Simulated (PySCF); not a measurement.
C₄H₄Cl₂, SMILES C=C(Cl)/C=C\Cl.

Geometry: ωB97X-D3(BJ)/def2-SVP. The structure was generated by enumeration; whether it is a known compound was not checked. One conformer was computed; it need not be the lowest.

Two levels are set side by side: PBE/def2-TZVP (PySCF) and M06-2X/def2-TZVP (PySCF). Same geometry, gas phase. Differences are taken from unrounded values.

| quantity | M06-2X |
|---|---|
| orbital gap (eV) | 7.39 |
| highest occupied level (eV) | -8.03 |
| lowest empty level (eV) | -0.64 |
| dipole moment (D) | 2.45 |
| mean polarisability (bohr³) | 75.3 |

### Question
What does PBE give, and how far is it from M06-2X? (The exact figures need the calculation; the answer reports its results.)

### Answer

```json
[
 {"quantity": "orbital gap (eV)", "PBE": "3.53", "PBE minus M06-2X": "-3.85"},
 {"quantity": "highest occupied level (eV)", "PBE": "-5.87", "PBE minus M06-2X": "2.16"},
 {"quantity": "lowest empty level (eV)", "PBE": "-2.34", "PBE minus M06-2X": "-1.70"},
 {"quantity": "dipole moment (D)", "PBE": "2.14", "PBE minus M06-2X": "-0.32"},
 {"quantity": "mean polarisability (bohr³)", "PBE": "78.3", "PBE minus M06-2X": "3.0"}
]
```

PBE's occupied levels lie high since its potential decays too fast outside the molecule; exact exchange lowers them and widens the gap. Loosely held outer electrons make PBE densities more polarisable. Differences between two approximate levels are no errors against the true value.

Rough cost on one machine, each run with all the roots and properties that it gave: M06-2X against PBE about 4 times.
